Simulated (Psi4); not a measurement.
Input for Psi4:
```
memory 2 GB

molecule {
1 1
C    -0.01927668    0.75112854    0.00090995
O    -0.01945091   -0.71002909    0.07309383
H    -1.05393514    1.08479565    0.06211764
H     0.89956319   -1.05604335    0.06619891
H     0.52546643    1.12435414    0.86667889
H     0.43988827    1.11244731   -0.91822338
H    -0.53971541   -1.09209225   -0.66698245
}

set {
  basis def2-qzvpp
}

energy('pbe')
print_variables()
```

Task: What does this run give for the total energy, number of basis functions?

Result: 
The total energy is -115.9347 Eh. The number of basis functions comes out as 264.
